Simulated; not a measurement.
Results at the PBE0-D4/def2-TZVP geometry: HOMO–LUMO gap (PBE0/def2-TZVPP) 6.10 eV; LUMO energy (B3LYP/def2-TZVPP) -0.40 eV; size of the dipole moment (B3LYP/def2-TZVPP) 1.70 D.

Each molecule was computed in one conformer, which needn't be the lowest.

Problem. Which molecule gave them?
A. `C[N](C)[Ga]([OH])[Cl]`
B. `C[NH][Ga]([Cl])[Cl]`
C. `C[N](C)[Ga]([NH2])[OH]`
D. `C[N](C)[GaH][Br]`

Solution. C. The others give `C[N](C)[GaH][Br]`: 5.76, -1.11, 2.45; `C[N](C)[Ga]([OH])[Cl]`: 5.98, -0.95, 1.07; `C[NH][Ga]([Cl])[Cl]`: 6.37, -1.28, 2.72.

B3LYP here is the variant with VWN-RPA as its local correlation; programs differ in this.

Wall-clock time of a run on species here: PBE0-D4/def2-TZVP vibrational analysis, 2.4 min. It ran on 4 threads of Arm Neoverse V2. Shared host; development build.
